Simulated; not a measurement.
Consider the formal loss of a carbene: `BNC(C)O` → `[CH2]` (triplet) + `BNCO`.

Program: an electronic-structure code. Geometries: PBE0-D4/def2-TZVP. ΔE: electronic, gas phase. CBS: MP2 limit from def2 TZ/QZ plus the TZ coupled-cluster correction, frozen cores. This one scheme is used for every species. Functionals use def2-TZVPP. B3LYP here is the variant with VWN-RPA as its local correlation; programs differ in this. Triplets are unrestricted, without spin–orbit coupling. Each species was taken in one conformer, which may not be the lowest.

```csv
level,ΔE (kcal/mol),difference from CCSD(T)/CBS
PBE-D4,109.5,0.7
r2SCAN-D4,103.4,-5.4
PBE0-D4,107.6,-1.2
B3LYP-D4,106.3,-2.5
ωB97X-V,111.1,2.3
ωB97M-V,109.3,0.5
B2PLYP,105.9,-2.9
PBE,107.8,-1.0
r2SCAN,102.9,-5.9
PBE0,106.2,-2.6
B3LYP,103.7,-5.1
HF/def2-TZVPP,72.8,-36.0
MP2/def2-TZVPP,109.2,0.4
SCS-MP2/def2-TZVPP,109.0,0.2
CCSD/def2-TZVPP,103.2,-5.6
CCSD(T)/def2-TZVPP,106.0,-2.8
HF/def2-QZVPP,72.8,-36.0
MP2/def2-QZVPP,110.8,2.0
SCS-MP2/def2-QZVPP,110.9,2.1
HF/CBS(def2),72.8,-36.0
MP2/CBS(def2),112.0,3.2
CCSD/CBS(def2),106.0,-2.8
CCSD(T)/CBS,108.8,0
```

Largest T1 diagnostic among the species: 0.012.

The D4 term adds +2.6 kcal/mol with B3LYP and +1.4 kcal/mol with PBE0; it sums over pairs of atoms, weighted by their polarisabilities, and B3LYP, whose exchange is more repulsive, gets the larger term. From PBE to PBE0 (25 % exact exchange), in def2-TZVPP and without D4, ΔE moves by −1.6 kcal/mol. In def2-TZVPP, CCSD(T) changes the Hartree–Fock value by +33.2 kcal/mol (the triples alone add +2.8 kcal/mol) and MP2 changes it by +36.4 kcal/mol.

CCSD(T)/CBS has its own doubt, a few kJ/mol and more with outer-core shells, so smaller differences from it don't rank the levels.

Wall times of runs on species here (3 to 13 atoms): PBE-D4/def2-TZVPP single point (3 runs), 0.5 to 2.7 s each on 2 to 4 threads; B97M-V/def2-TZVPP single point (2 runs), 1.1 to 9.5 s each on 2 threads; wB97M-V/def2-TZVPP single point (3 runs), 1.6 to 11 s each on 2 to 4 threads; CCSD(T)/def2-TZVPP single point (3 runs), 1 s to 2.5 min each on 2 to 4 threads. They ran on various AMD EPYC and Arm Neoverse processors. The hosts were shared with other jobs. The program was a development build.
